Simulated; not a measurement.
Species: C$_{2}$H$_{5}$O, SMILES `CO[CH2-]` (charge -1, multiplicity 1), formula C2H5O.

Q: How many basis functions does frozen-core CCSD(T)/aug-cc-pVTZ // B3LYP-D3(BJ)/def2-TZVPD use, how many core orbitals are frozen, and how many electrons are correlated?

A: 253 basis functions and 3 frozen orbitals, which leaves 20 correlated electrons. Core time is of the order of minutes.
